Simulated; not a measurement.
Species: Zn4O(CH2=C(CH3)CO2)6 (charge 0, multiplicity 1).

Level of theory: PBE-D3(BJ)/def2-SVP. No frequencies were computed at this level.

Input:
```yaml
crystal:
  periodic: [false, false, false]
  atoms:
    - { symbol: O, position_ang: [-0.047452, -0.005346, 0.007448] }
    - { symbol: Zn, position_ang: [0.995542, 1.056908, 1.067277] }
    - { symbol: Zn, position_ang: [1.016736, -1.063615, -1.035366] }
    - { symbol: Zn, position_ang: [-1.096584, 1.043338, -1.059817] }
    - { symbol: Zn, position_ang: [-1.109767, -1.058266, 1.057956] }
    - { symbol: O, position_ang: [2.829301, 0.808677, 0.786938] }
    - { symbol: O, position_ang: [2.847246, -0.785103, -0.767557] }
    - { symbol: C, position_ang: [3.421947, 0.023052, 0.005049] }
    - { symbol: C, position_ang: [4.917984, 0.043119, -0.016224] }
    - { symbol: C, position_ang: [5.564923, -0.909745, -0.966961] }
    - { symbol: C, position_ang: [5.57257, 0.87911, 0.782715] }
    - { symbol: H, position_ang: [6.647135, -0.829278, -0.917217] }
    - { symbol: H, position_ang: [5.262661, -1.928231, -0.731508] }
    - { symbol: H, position_ang: [5.228812, -0.703974, -1.981321] }
    - { symbol: H, position_ang: [6.648584, 0.923768, 0.796501] }
    - { symbol: H, position_ang: [5.036076, 1.538532, 1.442795] }
    - { symbol: O, position_ang: [0.715746, 2.887524, 0.807604] }
    - { symbol: O, position_ang: [-0.822783, 2.875495, -0.801629] }
    - { symbol: C, position_ang: [-0.052697, 3.465417, -0.002314] }
    - { symbol: C, position_ang: [-0.040727, 4.961537, -0.007666] }
    - { symbol: C, position_ang: [0.909098, 5.605102, 0.948462] }
    - { symbol: C, position_ang: [-0.847727, 5.619398, -0.8333] }
    - { symbol: H, position_ang: [0.85105, 6.687697, 0.87982] }
    - { symbol: H, position_ang: [0.679905, 5.290099, 1.964481] }
    - { symbol: H, position_ang: [1.92511, 5.278887, 0.735051] }
    - { symbol: H, position_ang: [-0.869217, 6.695703, -0.866447] }
    - { symbol: H, position_ang: [-1.507328, 5.085286, -1.495102] }
    - { symbol: O, position_ang: [0.741471, 0.774812, 2.89785] }
    - { symbol: O, position_ang: [-0.826776, -0.805564, 2.890089] }
    - { symbol: C, position_ang: [-0.03722, -0.023821, 3.477756] }
    - { symbol: C, position_ang: [-0.014945, -0.035165, 4.973779] }
    - { symbol: C, position_ang: [0.960316, 0.897373, 5.61388] }
    - { symbol: C, position_ang: [-0.835898, -0.844655, 5.634451] }
    - { symbol: H, position_ang: [0.90699, 0.827601, 6.696663] }
    - { symbol: H, position_ang: [1.969297, 0.661197, 5.281483] }
    - { symbol: H, position_ang: [0.75297, 1.919113, 5.302118] }
    - { symbol: H, position_ang: [-0.850606, -0.881073, 6.710782] }
    - { symbol: H, position_ang: [-1.513099, -1.490507, 5.102822] }
    - { symbol: O, position_ang: [0.755585, -0.797827, -2.86966] }
    - { symbol: O, position_ang: [-0.827116, 0.767848, -2.888559] }
    - { symbol: C, position_ang: [-0.029294, -0.015733, -3.462988] }
    - { symbol: C, position_ang: [-0.021728, -0.008244, -4.959185] }
    - { symbol: C, position_ang: [-0.977775, 0.938785, -5.606749] }
    - { symbol: C, position_ang: [0.807122, -0.814892, -5.61338] }
    - { symbol: H, position_ang: [-0.908958, 0.876475, -6.68912] }
    - { symbol: H, position_ang: [-1.993802, 0.710913, -5.290787] }
    - { symbol: H, position_ang: [-0.76422, 1.955994, -5.284415] }
    - { symbol: H, position_ang: [0.842523, -0.838759, -6.689568] }
    - { symbol: H, position_ang: [1.469328, -1.47197, -5.07653] }
    - { symbol: O, position_ang: [0.752306, -2.894349, -0.769989] }
    - { symbol: O, position_ang: [-0.852835, -2.888944, 0.772962] }
    - { symbol: C, position_ang: [-0.055256, -3.475517, -0.001346] }
    - { symbol: C, position_ang: [-0.05703, -4.97158, -0.016381] }
    - { symbol: C, position_ang: [0.870217, -5.610503, -0.997447] }
    - { symbol: C, position_ang: [-0.853235, -5.633379, 0.816495] }
    - { symbol: H, position_ang: [0.810726, -6.693428, -0.935593] }
    - { symbol: H, position_ang: [0.620267, -5.287842, -2.006317] }
    - { symbol: H, position_ang: [1.891134, -5.287936, -0.803397] }
    - { symbol: H, position_ang: [-0.883848, -6.709858, 0.835593] }
    - { symbol: H, position_ang: [-1.497345, -5.102627, 1.496279] }
    - { symbol: O, position_ang: [-2.927904, 0.782112, -0.785696] }
    - { symbol: O, position_ang: [-2.939637, -0.777879, 0.802746] }
    - { symbol: C, position_ang: [-3.517697, 0.009115, 0.010876] }
    - { symbol: C, position_ang: [-5.013745, 0.017856, 0.026016] }
    - { symbol: C, position_ang: [-5.657563, -0.953327, 0.960109] }
    - { symbol: C, position_ang: [-5.670877, 0.862272, -0.76192] }
    - { symbol: H, position_ang: [-6.740048, -0.87724, 0.909696] }
    - { symbol: H, position_ang: [-5.350178, -1.966623, 0.708961] }
    - { symbol: H, position_ang: [-5.323931, -0.761947, 1.978046] }
    - { symbol: H, position_ang: [-6.747108, 0.899968, -0.77913] }
    - { symbol: H, position_ang: [-5.13642, 1.534564, -1.410761] }
basis:
  gaussian: { orbitals: def2-svp }
hamiltonian:
  xc: pbe
  dispersion: d3bj
relax:
  max_steps: 150
  f_tol: 0.02
scf:
  lower_state_search: "off"
```

Output:

```
Functional definition: PBE
these checks for a lower state are left out or cut short: stability, starts, cluster_reference, orbital_swaps, neighbouring_geometries, increment
8823 factors; their error is unknown
mean field evaluation 1: about -245430.1442 eV, gradient 2.2e2 eV
mean field evaluation 2: about -245286.1043 eV, gradient 3.5e2 eV
mean field evaluation 4: about -245522.8233 eV, gradient 2.3e1 eV
mean field evaluation 8: about -245523.9964 eV, gradient 3.2e-1 eV
mean field evaluation 16: about -245523.5769 eV, gradient 2.1e-2 eV
mean field evaluation 32: about -245523.5769 eV, gradient 4.7e-6 eV
mean field -245523.57686198 eV, -9022.8250278200 hartree, gradient 4.7e-6 eV, S^2 0.000000; 0 other end points of the search recorded, 0 dependent functions left out
reference -245523.57697181 eV, -9022.8250318564 hartree; 199, 199 occupied and 593, 593 virtual orbitals, 8823 factors
relax step   1: F+E_penalty+E_count = -245526.22623334 eV  Δ(F+E_penalty+E_count) = +0.000e0 eV  max|allowed force component| = 9.685e-1 eV/Å  Δτ_max = 0.0000 Å  (27 SCF iters, accepted)
these checks for a lower state are left out or cut short: stability, starts, cluster_reference, orbital_swaps, neighbouring_geometries, increment
8823 factors; their error is unknown
mean field -245525.26948522 eV, -9022.8872305770 hartree, gradient 1.9e-6 eV, S^2 0.000000; 0 other end points of the search recorded, 0 dependent functions left out
reference -245525.26959771 eV, -9022.8872347109 hartree; 199, 199 occupied and 593, 593 virtual orbitals, 8823 factors
relax step   2: F+E_penalty+E_count = -245527.84412953 eV  Δ(F+E_penalty+E_count) = -1.618e0 eV  max|allowed force component| = 6.301e-1 eV/Å  Δτ_max = 0.1091 Å  (23 SCF iters, accepted)
these checks for a lower state are left out or cut short: stability, starts, cluster_reference, orbital_swaps, neighbouring_geometries, increment
8823 factors; their error is unknown
mean field -245524.95235780 eV, -9022.8755763590 hartree, gradient 2.8e-6 eV, S^2 0.000000; 0 other end points of the search recorded, 0 dependent functions left out
reference -245524.95247146 eV, -9022.8755805359 hartree; 199, 199 occupied and 593, 593 virtual orbitals, 8823 factors
relax step   3: F+E_penalty+E_count = -245527.44177618 eV  Δ(F+E_penalty+E_count) = +4.024e-1 eV  max|allowed force component| = 1.661e0 eV/Å  Δτ_max = 0.2000 Å  (27 SCF iters, rejected (line search))
these checks for a lower state are left out or cut short: stability, starts, cluster_reference, orbital_swaps, neighbouring_geometries, increment
8823 factors; their error is unknown
mean field -245525.78875931 eV, -9022.9063135479 hartree, gradient 2.0e-6 eV, S^2 0.000000; 0 other end points of the search recorded, 0 dependent functions left out
reference -245525.78887377 eV, -9022.9063177541 hartree; 199, 199 occupied and 593, 593 virtual orbitals, 8823 factors
relax step   4: F+E_penalty+E_count = -245528.30116237 eV  Δ(F+E_penalty+E_count) = -4.570e-1 eV  max|allowed force component| = 1.513e-1 eV/Å  Δτ_max = 0.0975 Å  (23 SCF iters, accepted)
these checks for a lower state are left out or cut short: stability, starts, cluster_reference, orbital_swaps, neighbouring_geometries, increment
8823 factors; their error is unknown
mean field -245525.81676761 eV, -9022.9073428337 hartree, gradient 2.8e-6 eV, S^2 0.000000; 0 other end points of the search recorded, 0 dependent functions left out
reference -245525.81688236 eV, -9022.9073470507 hartree; 199, 199 occupied and 593, 593 virtual orbitals, 8823 factors
relax step   5: F+E_penalty+E_count = -245528.31957563 eV  Δ(F+E_penalty+E_count) = -1.841e-2 eV  max|allowed force component| = 7.913e-2 eV/Å  Δτ_max = 0.0268 Å  (22 SCF iters, accepted)
these checks for a lower state are left out or cut short: stability, starts, cluster_reference, orbital_swaps, neighbouring_geometries, increment
8823 factors; their error is unknown
mean field evaluation 64: about -245525.8176 eV, gradient 6.6e-1 eV
mean field -245525.81853802 eV, -9022.9074078952 hartree, gradient 2.9e-6 eV, S^2 0.000000; 0 other end points of the search recorded, 0 dependent functions left out
reference -245525.81865285 eV, -9022.9074121151 hartree; 199, 199 occupied and 593, 593 virtual orbitals, 8823 factors
relax step   6: F+E_penalty+E_count = -245528.32029095 eV  Δ(F+E_penalty+E_count) = -7.153e-4 eV  max|allowed force component| = 1.181e-2 eV/Å  Δτ_max = 0.0095 Å  (23 SCF iters, accepted)
Total energy: -245528.32040578 eV, -9022.9993498396 hartree
Atom 0 at    -0.051020    -0.005038     0.006607 Å, force    -0.003815    -0.000329     0.000205 eV/Å
Atom 1 at     1.077167     1.136706     1.146205 Å, force    -0.004467    -0.007378    -0.007179 eV/Å
Atom 2 at     1.093160    -1.142173    -1.121578 Å, force    -0.006798     0.006462     0.004525 eV/Å
Atom 3 at    -1.183857     1.127637    -1.139514 Å, force     0.008253    -0.008485     0.011302 eV/Å
Atom 4 at    -1.192192    -1.141560     1.140576 Å, force     0.011815     0.009724    -0.010394 eV/Å
Atom 5 at     2.988680     0.824816     0.804055 Å, force     0.000449     0.002118     0.000528 eV/Å
Atom 6 at     3.002085    -0.803197    -0.778350 Å, force     0.007080     0.002927     0.002346 eV/Å
Atom 7 at     3.574680     0.020968     0.009401 Å, force     0.002639    -0.007119    -0.005595 eV/Å
Atom 8 at     5.080478     0.022984    -0.023934 Å, force     0.002649     0.000682    -0.002490 eV/Å
Atom 9 at     5.737511    -0.935383    -0.976967 Å, force    -0.006342    -0.002321    -0.001535 eV/Å
Atom 10 at     5.752206     0.869751     0.785703 Å, force     0.004169     0.002784     0.004952 eV/Å
Atom 11 at     6.840354    -0.856594    -0.931685 Å, force    -0.003813    -0.001126     0.001332 eV/Å
Atom 12 at     5.440630    -1.980203    -0.751611 Å, force     0.001094    -0.000319    -0.001510 eV/Å
Atom 13 at     5.404588    -0.745475    -2.017961 Å, force     0.000224    -0.000824     0.001293 eV/Å
Atom 14 at     6.852990     0.901967     0.789895 Å, force    -0.001847     0.000965     0.000371 eV/Å
Atom 15 at     5.202596     1.544673     1.457982 Å, force     0.000900     0.000011     0.000221 eV/Å
Atom 16 at     0.729794     3.046735     0.820421 Å, force    -0.000276     0.004743     0.000651 eV/Å
Atom 17 at    -0.838321     3.037284    -0.821242 Å, force    -0.000441     0.003904    -0.001426 eV/Å
Atom 18 at    -0.053924     3.621428    -0.006193 Å, force     0.003701     0.004630     0.002327 eV/Å
Atom 19 at    -0.028554     5.127367     0.003637 Å, force     0.001904     0.000187    -0.000868 eV/Å
Atom 20 at     0.919335     5.781889     0.968802 Å, force     0.001693    -0.006451     0.002802 eV/Å
Atom 21 at    -0.841755     5.801321    -0.837893 Å, force    -0.004931     0.004944    -0.002574 eV/Å
Atom 22 at     0.867052     6.885074     0.899822 Å, force    -0.001540    -0.003481     0.001223 eV/Å
Atom 23 at     0.694868     5.473993     2.010596 Å, force     0.001214     0.001812     0.000541 eV/Å
Atom 24 at     1.962762     5.457610     0.777110 Å, force    -0.001678    -0.000264     0.000237 eV/Å
Atom 25 at    -0.853139     6.902286    -0.860258 Å, force     0.000521    -0.001343    -0.001495 eV/Å
Atom 26 at    -1.510364     5.253475    -1.517832 Å, force    -0.000332     0.000361    -0.000257 eV/Å
Atom 27 at     0.752140     0.789815     3.056194 Å, force     0.001197    -0.000430     0.005192 eV/Å
Atom 28 at    -0.856637    -0.812112     3.049899 Å, force    -0.000586    -0.001198     0.003439 eV/Å
Atom 29 at    -0.048519    -0.019291     3.632411 Å, force     0.001603     0.004322     0.004401 eV/Å
Atom 30 at    -0.014273    -0.015524     5.138193 Å, force     0.001883     0.000069    -0.000585 eV/Å
Atom 31 at     0.958566     0.926140     5.790322 Å, force     0.002322     0.002346    -0.005662 eV/Å
Atom 32 at    -0.841308    -0.841900     5.814033 Å, force    -0.005195    -0.003099     0.004965 eV/Å
Atom 33 at     0.910894     0.854860     6.893567 Å, force    -0.001228     0.000702    -0.003423 eV/Å
Atom 34 at     1.995491     0.711739     5.459505 Å, force    -0.000970     0.001191     0.000598 eV/Å
Atom 35 at     0.756213     1.973781     5.486957 Å, force     0.000471    -0.000161     0.001001 eV/Å
Atom 36 at    -0.846274    -0.868427     6.914951 Å, force    -0.000104    -0.000880    -0.001377 eV/Å
Atom 37 at    -1.527484    -1.505451     5.267834 Å, force    -0.000100    -0.000961     0.000208 eV/Å
Atom 38 at     0.774851    -0.811293    -3.033701 Å, force     0.004054    -0.002856     0.001533 eV/Å
Atom 39 at    -0.841792     0.782655    -3.047326 Å, force     0.004167    -0.004587    -0.010283 eV/Å
Atom 40 at    -0.027329    -0.014991    -3.619897 Å, force    -0.010574     0.010704    -0.003352 eV/Å
Atom 41 at    -0.035612     0.007504    -5.125879 Å, force    -0.000241     0.003385    -0.002493 eV/Å
Atom 42 at    -0.994367     0.960047    -5.783015 Å, force    -0.003434     0.001973     0.006014 eV/Å
Atom 43 at     0.801803    -0.811628    -5.797770 Å, force     0.003535    -0.006164    -0.003878 eV/Å
Atom 44 at    -0.925353     0.904640    -6.886061 Å, force    -0.000695    -0.001476     0.004080 eV/Å
Atom 45 at    -2.037670     0.742668    -5.475028 Å, force     0.000121     0.002463    -0.001768 eV/Å
Atom 46 at    -0.796109     2.002967    -5.461110 Å, force    -0.000730    -0.002014     0.000605 eV/Å
Atom 47 at     0.825415    -0.824430    -6.898722 Å, force     0.001635    -0.000161     0.002417 eV/Å
Atom 48 at     1.477252    -1.483378    -5.248165 Å, force     0.000359    -0.000485    -0.001215 eV/Å
Atom 49 at     0.758280    -3.053029    -0.788849 Å, force    -0.000018    -0.006079    -0.000471 eV/Å
Atom 50 at    -0.867322    -3.050047     0.796000 Å, force     0.000023    -0.003865     0.001342 eV/Å
Atom 51 at    -0.059085    -3.630969     0.002129 Å, force     0.003326    -0.003936    -0.002311 eV/Å
Atom 52 at    -0.045865    -5.136832    -0.025821 Å, force    -0.000647    -0.000071    -0.002454 eV/Å
Atom 53 at     0.901348    -5.787342    -0.994384 Å, force     0.001883     0.006227    -0.002455 eV/Å
Atom 54 at    -0.868013    -5.814355     0.804077 Å, force    -0.004190    -0.004476     0.004044 eV/Å
Atom 55 at     0.837214    -6.890794    -0.941542 Å, force     0.001164     0.003527     0.001581 eV/Å
Atom 56 at     0.685698    -5.463211    -2.033203 Å, force     0.001651    -0.000243     0.000847 eV/Å
Atom 57 at     1.946684    -5.475903    -0.792611 Å, force    -0.000186    -0.000936     0.000419 eV/Å
Atom 58 at    -0.886317    -6.915401     0.814957 Å, force    -0.001101     0.001336    -0.000175 eV/Å
Atom 59 at    -1.535915    -5.269501     1.487111 Å, force    -0.000269    -0.000202     0.000175 eV/Å
Atom 60 at    -3.093539     0.801228    -0.805902 Å, force    -0.003374     0.003244    -0.001543 eV/Å
Atom 61 at    -3.100969    -0.797231     0.806295 Å, force    -0.009217     0.001796    -0.001464 eV/Å
Atom 62 at    -3.676663     0.008189     0.001751 Å, force    -0.004513    -0.008345     0.005690 eV/Å
Atom 63 at    -5.182547    -0.000091     0.030591 Å, force    -0.000270    -0.001530     0.001790 eV/Å
Atom 64 at    -5.835597    -0.963830     0.980943 Å, force     0.006232    -0.003228     0.003191 eV/Å
Atom 65 at    -5.857904     0.843109    -0.779656 Å, force    -0.004279     0.005145    -0.005326 eV/Å
Atom 66 at    -6.938867    -0.894324     0.931002 Å, force     0.003793     0.001027    -0.000535 eV/Å
Atom 67 at    -5.529569    -2.006268     0.756417 Å, force    -0.000216     0.001420     0.001941 eV/Å
Atom 68 at    -5.508315    -0.771489     2.023243 Å, force    -0.000788    -0.000785    -0.001170 eV/Å
Atom 69 at    -6.958856     0.868857    -0.785418 Å, force     0.002086     0.000144    -0.001800 eV/Å
Atom 70 at    -5.311285     1.522401    -1.449912 Å, force    -0.000602     0.000334    -0.001267 eV/Å
Dipole moment:     0.032858     0.001492    -0.000752 e Å
Checks for a lower state left out: stability, starts, cluster_reference, orbital_swaps, neighbouring_geometries, increment
```

Cost: very roughly 10 core-minutes.
